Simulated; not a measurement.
PBE against PBE0 for bis(trichlorosilyl)methane, multiplicity 1. Each level is taken at its own relaxed geometries (where no basis is named, def2-SVP; DFT functionals carry a dispersion term only where D3 is named).

The structure compared is the lowest at PBE0 among those that both levels reach and that pass the checks made (modes over 15 cm⁻¹, clear bonding, no singlet with degenerate open orbitals and, where defined, T1 under 0.022 for singlets or 0.03 for open shells and <S²> within 0.1 of the pure value). Its geometry at PBE0:

```xyz
11

Cl    -0.3827     1.5088    -2.9589
Si    -0.6218     1.1627    -0.9505
Cl    -0.2374     2.9044     0.0527
Cl    -2.5652     0.6116    -0.6190
C      0.5691    -0.1688    -0.4298
Si     0.3217    -1.0736     1.1772
Cl    -1.1360    -2.4969     0.9846
Cl    -0.1834     0.2039     2.6949
Cl     2.0764    -2.0113     1.6798
H      1.5721     0.2921    -0.4040
H      0.5873    -0.9327    -1.2268
```
Charge 0, spin multiplicity 1.

| quantity | PBE | PBE0 | PBE − PBE0 |
|---|---|---|---|
| mean Cl–Si bond (Å) | 2.065 | 2.048 | +0.017 |
| mean C–H bond (Å) | 1.112 | 1.104 | +0.008 |
| mean C–Si bond (Å) | 1.876 | 1.861 | +0.015 |
| highest mode (cm⁻¹) | 3056 | 3142 | -85 |
| harmonic zero-point energy (kcal/mol) | 23.81 | 24.64 | -0.84 |

The ab initio and DFT runs are restricted. PBE started from a stationary point reached with GFN2-xTB; PBE0 started from a stationary point reached with GFN2-xTB. Only some starts were tried; other isomers or loose complexes may lie lower. Modes are matched by rank, not by symmetry. 

PBE0 is itself an approximate functional, so these are differences between two approximations. Differences are taken before rounding.
Bonds are judged by distance (1.2 times the sum of covalent radii, 1.32 for bridging hydrogen, 1.5 where pieces are held stiffly; atoms across a flat four-ring of two O, N, S or halogen bridges, and doubly bridged s-block atoms, are not joined).
